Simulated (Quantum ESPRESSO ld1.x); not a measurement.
Results of a calculation; reference values are marked as such.
Problem. The aim is neutral francium in [Rn] 7s1. What will ld1.x (Quantum ESPRESSO 7.5) do with this input?

```
 &input
    zed=87.0,
    iswitch=1,
    rel=0,
    lsd=1,
    dft='PZ',
    config='[Rn] 7s1',
    xmin=-12.0,
    prefix='ld1',
    max_out_wfc=37,
    file_charge='ld1.rho',
 /
```

Solution. Usable despite the warning. The mesh starts very near the nucleus, where rounding noise provokes warnings (final residual 9e-15); the energy differs from the default mesh by less than 1e-5 hartree, which is rather the error of the default start.

Output (excerpt):

```
     Program LD1 v.7.5 starts

     --------------------------- All-electron run ----------------------------

     atomic number is 87.00
     dft =PZ   lsd =1 sic =0 latt =0  beta=0.20 tr2=1.0E-14
     Exchange-correlation= PZ
                           (   1   1   0   0   0   0   0)
     mesh =2635 r(mesh) = 100.09221 a.u. xmin =-12.00 dx = 0.00800
     1 Ry =  13.60569312 eV

     n l     nl                  e(Ry)          e(Ha)          e(eV)
     1 0     1S 1( 1.00)     -6566.5255     -3283.2628    -89342.1312
     2 0     2S 1( 1.00)     -1123.4590      -561.7295    -15285.4380
     2 1     2P 1( 3.00)     -1084.8266      -542.4133    -14759.8182
     3 0     3S 1( 1.00)      -275.9168      -137.9584     -3754.0395
     3 1     3P 1( 3.00)      -257.2119      -128.6059     -3499.5456
     4 0     4S 1( 1.00)       -65.7192       -32.8596      -894.1547
     4 1     4P 1( 3.00)       -57.2934       -28.6467      -779.5163
     3 2     3D 1( 5.00)      -222.1681      -111.0841     -3022.7511
     5 0     5S 1( 1.00)       -13.0155        -6.5077      -177.0847
     5 1     5P 1( 3.00)        -9.9430        -4.9715      -135.2815
     4 2     4D 1( 5.00)       -41.6220       -20.8110      -566.2968
     6 0     6S 1( 1.00)        -1.6815        -0.8408       -22.8786
     5 2     5D 1( 5.00)        -4.7185        -2.3592       -64.1981
     4 3     4F 1( 7.00)       -20.0984       -10.0492      -273.4527
     6 1     6P 1( 3.00)        -0.9315        -0.4657       -12.6735
     7 0     7S 1( 1.00)        -0.1630        -0.0815        -2.2184
     1 0     1S 2( 1.00)     -6566.5253     -3283.2627    -89342.1285
     2 0     2S 2( 1.00)     -1123.4589      -561.7294    -15285.4364
     2 1     2P 2( 3.00)     -1084.8265      -542.4133    -14759.8167
     3 0     3S 2( 1.00)      -275.9167      -137.9583     -3754.0379
     3 1     3P 2( 3.00)      -257.2117      -128.6059     -3499.5440
     4 0     4S 2( 1.00)       -65.7190       -32.8595      -894.1519
     4 1     4P 2( 3.00)       -57.2932       -28.6466      -779.5135
     3 2     3D 2( 5.00)      -222.1680      -111.0840     -3022.7496
     5 0     5S 2( 1.00)       -13.0150        -6.5075      -177.0777
     5 1     5P 2( 3.00)        -9.9424        -4.9712      -135.2736
     4 2     4D 2( 5.00)       -41.6218       -20.8109      -566.2939
     6 0     6S 2( 1.00)        -1.6794        -0.8397       -22.8489
     5 2     5D 2( 5.00)        -4.7177        -2.3588       -64.1869
     4 3     4F 2( 7.00)       -20.0982       -10.0491      -273.4498
     6 1     6P 2( 3.00)        -0.9274        -0.4637       -12.6178
     7 0     7S 2( 0.00)        -0.1293        -0.0646        -1.7586

     final scf error:  9.3E-15 reached in  45 iterations

     Etot =  -44940.596375 Ry,  -22470.298188 Ha, -611447.963048 eV
     Total magnetization:    1.00 Bohr mag.

     Ekin =   44927.219305 Ry,   22463.609652 Ha,  611265.958731 eV
     Encl = -106765.143398 Ry,  -53382.571699 Ha,-1452613.777309 eV
     Eh   =   17674.831107 Ry,    8837.415554 Ha,  240478.328046 eV
     Exc  =    -777.503389 Ry,    -388.751695 Ha,  -10578.472516 eV
```

Run on one thread of a shared host, so times are rough (Intel(R) Xeon(R) Processor @ 2.60GHz): 0.61 s of CPU time, 1.8 s wall, 45 iterations on 2635 mesh points, peak memory 30 MiB.
